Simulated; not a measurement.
`C=C([SiH3])CC(N)=[Se]` + H₂Se → `C=C([SiH3])[SeH]` + `CC(N)=[Se]`  (substitution at a C–C bond)

Isolated molecules relaxed with PBE0-D4/def2-TZVP; ΔE leaves out vibrations. CBS: MP2 limit from def2 TZ/QZ plus the TZ coupled-cluster correction, frozen cores. Functionals use def2-TZVPP. B3LYP here is the variant with VWN-RPA as its local correlation; programs differ in this. For Se outer-core shells are correlated without core-valence functions, which leaves a few kJ/mol of doubt a bond. Scalar relativity is left out up to krypton. One conformer a species, not always the lowest.

`C=C([SiH3])CC(N)=[Se]`:

```xyz
16

C     1.406    0.553    1.271
C     0.743    0.379    0.127
Si    1.444   -0.727   -1.218
C    -0.577    1.061   -0.120
C    -1.749    0.108   -0.151
N    -1.722   -0.832    0.788
Se   -3.087    0.267   -1.336
H     2.357    0.067    1.465
H     1.029    1.210    2.054
H     2.734   -1.289   -0.741
H     1.664    0.069   -2.454
H     0.500   -1.831   -1.530
H    -0.775    1.791    0.676
H    -0.573    1.608   -1.063
H    -2.473   -1.500    0.838
H    -0.922   -0.934    1.393
```

H₂Se:

Cartesian coordinates in Å:
```
Se -0.180 0.593 0.291
H 0.827 -0.432 0.587
H -0.647 -0.161 -0.878
```

`C=C([SiH3])[SeH]`:

```xyz
10

C     0.464    1.326   -0.936
C     0.426    0.360   -0.021
Si   -0.924   -0.923    0.032
Se    1.852    0.186    1.235
H    -0.313    1.400   -1.691
H     1.254    2.071   -0.981
H    -1.519   -0.957    1.395
H    -0.367   -2.268   -0.264
H    -1.967   -0.571   -0.967
H     1.092   -0.624    2.197
```

`CC(N)=[Se]`:

```xyz
9

C    -0.643   -0.236    0.866
C    -0.161    0.307   -0.441
N     1.093   -0.019   -0.756
Se   -1.175    1.336   -1.508
H    -1.701   -0.034    0.996
H    -0.469   -1.315    0.925
H    -0.092    0.235    1.688
H     1.489    0.323   -1.615
H     1.657   -0.597   -0.155
```

**Question.** Is it downhill or uphill in electronic energy at CCSD(T)/CBS, and by how much? (Estimate.)

**Answer.** The calculation gave: Uphill: ΔE = +1.2 kcal/mol.

**Question.** What do these levels give: PBE-D4, B3LYP-D4, HF/def2-TZVPP, SCS-MP2/def2-TZVPP, CCSD(T)/def2-TZVPP, MP2/def2-QZVPP? (Estimate.)

**Answer.** The calculation gave: PBE-D4 0.0, B3LYP-D4 0.7, HF/def2-TZVPP 0.2, SCS-MP2/def2-TZVPP 0.7, CCSD(T)/def2-TZVPP 1.5, MP2/def2-QZVPP 0.9 kcal/mol.

Largest T1 diagnostic among the species: 0.016.

The D4 term adds +2.2 kcal/mol with B3LYP and +1.5 kcal/mol with PBE0; it sums over pairs of atoms, weighted by their polarisabilities, and B3LYP, whose exchange is more repulsive, gets the larger term. From PBE to PBE0 (25 % exact exchange), in def2-TZVPP and without D4, ΔE moves by +1.1 kcal/mol.

Wall times of runs on species here (3 to 16 atoms): PBE-D4/def2-TZVPP single point (4 runs), 0.8 to 5.5 s each on 2 to 4 threads, plus one NVIDIA H100 GPU for one of the runs; PBE0-D4/def2-TZVPP single point (4 runs), 0.56 to 6 s each on 2 to 4 threads, plus one NVIDIA H100 GPU for one of the runs; CCSD(T)/def2-QZVPP single point, 7.5 s on 2 threads; MP2/def2-QZVPP single point (3 runs), 17 to 36 s each on 2 to 4 threads, plus one NVIDIA H100 GPU for one of the runs; CCSD(T)/def2-TZVPP single point (4 runs), 1.4 s to 2.8 min each on 2 to 4 threads, plus one NVIDIA H100 GPU for one of the runs; PBE0-D4/def2-TZVP vibrational analysis (3 runs), 4.5 s to 4.7 min each on 2 to 4 threads, plus one NVIDIA H100 GPU for one of the runs. They ran on AMD EPYC 7R13 or Arm Neoverse V1. The hosts and some GPUs were shared, and the program was a development build.
